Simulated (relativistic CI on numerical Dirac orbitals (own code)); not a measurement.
**Line list: Electric-dipole lines, Lv⁷¹⁺**

These numbers are calculated, not measured: Dirac-Coulomb-Breit CI, separate exchange-only KLI orbitals for each configuration, model QED (radiative potential, 1s self-energy scaled to tabulated hydrogen-like ionisation energies up to Z = 110 and extrapolated), unscaled Slater integrals (own radial code, finite nucleus).

Configurations in the expansion (outside the closed core [Ar] 3d10): 4s2 4p6 4d9, 4s2 4p6 4d8 4f, 4s2 4p5 4d10, 4s2 4p5 4d9 4f, 4s 4p6 4d10, 4s 4p6 4d9 4f, 4s2 4p6 4d8 5s, 4s2 4p6 4d7 4f 5s, 4s2 4p6 4d8 5p, 4s2 4p6 4d8 5d, 4s2 4p5 4d9 5s, 4s2 4p6 4d7 5s 5p, 4s2 4p6 4d8 5f, 4s 4p6 4d8 4f 5s, 4s2 4p5 4d9 5d, 4p6 4d10 4f, 4s2 4p6 4d8 6p, 4s2 4p6 4d8 6f, 4s2 4p5 4d9 5g, 4s 4p6 4d9 5p, 4s2 4p5 4d9 6s, 4s2 4p6 4d8 7p, 4s2 4p6 4d8 7f, 4s2 4p6 4d7 5s2, 4s2 4p6 4d6 4f 5s2, 4s2 4p5 4d7 4f 5s2, 4s 4p6 4d7 4f 5s2, 4p6 4d10 5s, 4p5 4d10 4f 5s. Double excitations out of closed p, d and f shells are left out; levels of such configurations are missing from the list, as are those of other unlisted configurations, and high levels can miss mixing partners.

```
λ vac (Å)                         Lower                         Upper   A (s⁻¹)  log gf  S velocity/length
   6.5469        4s2 4p6 4d9 2D_5/2 [1]  4s2 4p5 4d9 5s 2P°_3/2 [266]  3.15e+13   -0.09               0.93
   6.5851        4s2 4p6 4d9 2D_5/2 [1]  4s2 4p5 4d9 5s 2D°_5/2 [264]  4.01e+13    0.19               0.93
   6.5988        4s2 4p6 4d9 2D_5/2 [1]  4s2 4p5 4d9 5s 4D°_7/2 [263]  2.00e+13    0.02               0.94
   6.6076        4s2 4p6 4d9 2D_5/2 [1]  4s2 4p5 4d9 5s 2F°_7/2 [261]  3.16e+13    0.22               0.93
   7.5383        4s2 4p6 4d9 2D_5/2 [1]  4s2 4p6 4d8 5p 4D°_3/2 [184]  2.65e+13   -0.04               0.90
   7.5396        4s2 4p6 4d9 2D_5/2 [1]  4s2 4p6 4d8 5p 2F°_7/2 [183]  2.71e+13    0.27               0.90
   7.5605        4s2 4p6 4d9 2D_5/2 [1]  4s2 4p6 4d8 5p 2D°_5/2 [181]  1.87e+13   -0.02               0.89
   7.5616        4s2 4p6 4d9 2D_3/2 [2]  4s2 4p6 4d8 5p 2D°_3/2 [251]  4.25e+13    0.16               0.90
   8.4259        4s2 4p6 4d9 2D_3/2 [2]    4s2 4p5 4d10 2P°_1/2 [185]  9.67e+13    0.31               0.98
   19.143        4s2 4p6 4d9 2D_5/2 [1]   4s2 4p6 4d8 4f 2P°_3/2 [61]  1.90e+13    0.62               0.78
   19.361        4s2 4p6 4d9 2D_5/2 [1]   4s2 4p6 4d8 4f 2F°_5/2 [56]  2.72e+12   -0.04               0.70
   19.474        4s2 4p6 4d9 2D_5/2 [1]   4s2 4p6 4d8 4f 2D°_5/2 [51]  1.10e+13    0.57               0.69
   19.481        4s2 4p6 4d9 2D_5/2 [1]   4s2 4p6 4d8 4f 2F°_7/2 [50]  1.39e+13    0.80               0.77
   19.582        4s2 4p6 4d9 2D_3/2 [2]   4s2 4p6 4d8 4f 2F°_5/2 [78]  1.29e+13    0.65               0.77
   19.780        4s2 4p6 4d9 2D_3/2 [2]   4s2 4p6 4d8 4f 2D°_3/2 [77]  1.10e+13    0.41               0.68
   21.347    4s2 4p6 4d8 4f 2F°_5/2 [3]    4s2 4p5 4d9 4f 4D_3/2 [97]  3.69e+12    0.00               0.88
   21.471  4s2 4p6 4d8 4f 2H°_11/2 [20]   4s2 4p5 4d9 4f 2G_9/2 [120]  4.04e+12    0.45               0.92
   21.474  4s2 4p6 4d8 4f 4I°_15/2 [15]  4s2 4p5 4d9 4f 4H_13/2 [116]  7.15e+12    0.84               0.92
   21.496   4s2 4p6 4d8 4f 2I°_13/2 [6]  4s2 4p5 4d9 4f 2H_11/2 [100]  7.42e+12    0.79               0.92
   21.528    4s2 4p6 4d8 4f 4F°_7/2 [5]    4s2 4p5 4d9 4f 4F_5/2 [96]  4.23e+12    0.25               0.90
   21.539  4s2 4p6 4d8 4f 4H°_13/2 [18]  4s2 4p5 4d9 4f 4G_11/2 [118]  5.43e+12    0.66               0.92
   21.591   4s2 4p6 4d8 4f 4H°_11/2 [9]   4s2 4p5 4d9 4f 4G_9/2 [101]  6.50e+12    0.66               0.91
   21.593   4s2 4p6 4d8 4f 2H°_9/2 [12]   4s2 4p5 4d9 4f 2G_7/2 [103]  4.00e+12    0.35               0.92
   21.669    4s2 4p6 4d8 4f 4G°_9/2 [7]    4s2 4p5 4d9 4f 2G_7/2 [98]  5.71e+12    0.51               0.92
   22.629   4s2 4p6 4d8 4f 2H°_9/2 [12]    4s2 4p5 4d9 4f 2H_9/2 [95]  2.61e+12    0.30               0.96
   22.805   4s2 4p6 4d8 4f 2I°_13/2 [6]   4s2 4p5 4d9 4f 2I_13/2 [87]  1.68e+12    0.26               0.99
   24.669        4s2 4p6 4d9 2D_3/2 [2]   4s2 4p6 4d8 4f 2D°_3/2 [72]  3.43e+12    0.10               0.63
   25.050        4s2 4p6 4d9 2D_3/2 [2]   4s2 4p6 4d8 4f 2F°_5/2 [70]  2.54e+12    0.16               0.71
   25.085        4s2 4p6 4d9 2D_5/2 [1]   4s2 4p6 4d8 4f 2F°_7/2 [28]  2.38e+12    0.26               0.71
   25.118        4s2 4p6 4d9 2D_5/2 [1]   4s2 4p6 4d8 4f 2D°_5/2 [27]  2.33e+12    0.12               0.62
```

Terms are leading LS components. Brackets give the number of a level in order of energy, since labels repeat. The list gives strong lines, with weight on those to low levels, among the lowest 400 of 3893 levels, so that lines to higher ones, which can be the strongest, are missing. Levels whose partners in the same complex of configurations lie outside the list can be far off, and so can their lines. Rates are taken at the computed energies, electric ones in the length gauge. A velocity-to-length ratio far from 1 marks an uncertain rate.

At this charge energies of transitions that change n are usually good to better than 1 %, and those within a shell (Δn = 0) to a few per cent.

(1) From the table, what is the radiative lifetime of 4s2 4p5 4d9 5s 2P°_3/2?

Results:

(1) The listed rates from this level add up to about 3.15e+13 s⁻¹, 98 % of its decay; with all channels τ = 3.11e-14 s.

LS names give the leading component of a level, which can be under half, so a name can repeat, a term be missing and a line seem to break the LS rules.

Time and hardware: the calculation behind this took 3.3 s of wall time on one thread of AMD EPYC 9R45 (Zen 5). The host was shared with other jobs, which can slow a run.
